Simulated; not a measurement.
`F[C](F)(F)[SnH3]` and `F/C=C/C(F)(F)F` differ in one atom or group.

PBE0-D4/def2-TZVP geometries, multiplicity 1.

Elements past krypton have def2 core potentials.

```csv
property,`F[C](F)(F)[SnH3]`
HOMO energy (B3LYP/def2-TZVPP) / eV,-8.66
HOMO energy (ωB97M-V/def2-TZVPP) / eV,-11.08
HOMO–LUMO gap (PBE0/def2-TZVPP) / eV,8.57
"ideal-gas entropy at 298 K and 1 bar (rigid rotor, harmonic PBE0-D4/def2-TZVP) / J/(mol·K)",344
HOMO–LUMO gap (B3LYP/def2-TZVPP) / eV,8.10
HOMO energy (PBE/def2-TZVPP) / eV,-7.43
```

(1) Give the same properties after the change, and the shifts. (Best estimate.)

## Answers

(1) The calculation gave: 
| property | `F/C=C/C(F)(F)F` | shift |
| --- | --- | --- |
| HOMO energy (B3LYP/def2-TZVPP) / eV | -8.37 | 0.29 |
| HOMO energy (ωB97M-V/def2-TZVPP) / eV | -10.88 | 0.20 |
| HOMO–LUMO gap (PBE0/def2-TZVPP) / eV | 7.91 | -0.66 |
| ideal-gas entropy at 298 K and 1 bar (rigid rotor, harmonic PBE0-D4/def2-TZVP) / J/(mol·K) | 338 | -6 |
| HOMO–LUMO gap (B3LYP/def2-TZVPP) / eV | 7.41 | -0.69 |
| HOMO energy (PBE/def2-TZVPP) / eV | -7.24 | 0.19 |

With PBE0 the HOMO rises by 0.26 eV and the LUMO falls by 0.39 eV, so the gap narrows by about 0.65 eV. PBE moves the HOMO by 0.19 eV and ωB97M-V by 0.20 eV. The zero-point energy changes by 43.2 kJ/mol with +3 modes.

B3LYP here is the variant with VWN-RPA as its local correlation; programs differ in this.

Positive LUMOs are unbound, so they and the gaps depend on the basis.

Wall times of runs on species here (8 to 9 atoms): PBE0-D4/def2-TZVPP single point (2 runs), 2.4 to 5.5 s each on 2 to 4 threads; PBE0-D4/def2-TZVP vibrational analysis (2 runs), 76 s to 1.8 min each on 2 to 4 threads, plus one NVIDIA H100 GPU for one of the runs. The processor was Arm Neoverse V1 (where recorded). Some hosts and some GPUs were shared, and the program was a development build.
